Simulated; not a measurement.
Ionisation ladder of osmium, from Os I to Os XXII. Each ion is in the ground configuration listed by NIST, and IE = E(next ion) - E(this ion). Calculated with a radial shooting solver on a logarithmic mesh with Libxc functionals: Dirac Kohn-Sham, PBE, spin-unpolarised, spherical densities, point nucleus; open shells are shared between the two j in proportion to 2j + 1.

species            configuration  IE, Delta-SCF (eV)  -e(HOMO) (eV)   HOMO  <r> HOMO (bohr)  IE, NIST (eV)       kind  error (eV)
Os I           [Xe] 4f14 5d6 6s2               9.585          5.854  5d5/2             1.85          8.438       exp.      +1.147
Os II          [Xe] 4f14 5d6 6s1              16.919         13.143  6s1/2             2.78             17  semi-emp.      -0.081
Os III             [Xe] 4f14 5d6              28.839         22.463  5d5/2             1.72             25     theory      +3.839
Os IV              [Xe] 4f14 5d5              41.455         34.452  5d5/2             1.63             41     theory      +0.455
Os V               [Xe] 4f14 5d4              55.091         47.554  5d5/2             1.55             55     theory      +0.091
Os VI              [Xe] 4f14 5d3              69.599         61.592  5d5/2             1.49             70     theory      -0.501
Os VII             [Xe] 4f14 5d2              84.870         76.441  5d5/2             1.44             85     theory      -0.230
Os VIII            [Xe] 4f14 5d1              100.82         92.006  5d5/2             1.40          102.0  semi-emp.        -1.2
Os IX                  [Xe] 4f14              172.91         158.22  5p3/2             1.12          168.7  semi-emp.        +4.2
Os X      [Kr] 4d10 4f14 5s2 5p5              193.23         178.14  5p3/2             1.10            190     theory        +3.2
Os XI     [Kr] 4d10 4f14 5s2 5p4              213.97         198.48  5p3/2             1.09            213     theory        +1.0
Os XII    [Kr] 4d10 4f14 5s2 5p3              235.10         219.21  5p3/2             1.07            235     theory        +0.1
Os XIII   [Kr] 4d10 4f14 5s2 5p2              282.54         240.32  5p3/2             1.05            269     theory       +13.5
Os XIV    [Kr] 4d10 4f13 5s2 5p2              252.44         265.41  5p3/2             1.03            298     theory       -45.6
Os XV         [Kr] 4d10 4f14 5s2              334.48         314.74  4f7/2            0.530            322     theory       +12.5
Os XVI        [Kr] 4d10 4f13 5s2              372.34         351.84  4f7/2            0.518            367     theory        +5.3
Os XVII       [Kr] 4d10 4f12 5s2              406.86         390.35  4f7/2            0.507            410     theory        -3.1
Os XVIII      [Kr] 4d10 4f12 5s1              432.24         419.50  5s1/2            0.882            436     theory        -3.8
Os XIX            [Kr] 4d10 4f12              471.57         449.59  4f7/2            0.500            470     theory        +1.6
Os XX             [Kr] 4d10 4f11              513.56         490.87  4f7/2            0.490            520     theory        -6.4
Os XXI            [Kr] 4d10 4f10              556.83         533.45  4f7/2            0.481            570     theory       -13.2
Os XXII            [Kr] 4d10 4f9              601.34         577.28  4f7/2            0.473            620     theory       -18.7

Reference values: NIST Atomic Spectra Database (exp. = measured, semi-emp. = semi-empirical, theory = theoretical value adopted there). Errors are taken from the NIST values before rounding. The ionisation energy per charge of the ion left behind rises most, in proportion, at Os IX ([Xe] 4f14), from 12.602 to 19.212 eV. Against the entries that are not theoretical the mean signed error is +3.6 % and the largest +13.6 %. Spin polarisation and multiplet splitting are left out, so open shells lie too high by an amount that depends on their filling. Sharing an open shell by 2j + 1 raises it above the true ground level by a part of the spin-orbit splitting, which enters the differences from NIST. Where the value falls from one ion to the next, the NIST configurations are not the lowest of this model.

Beside tabulated values, note that spin-unpolarised runs miss the spin-polarisation part of the exchange energy of open shells.

Timing: 23 timed runs behind this needed 0.14 to 0.22 s of wall time each (median 0.18 s), on one thread (processor not recorded).
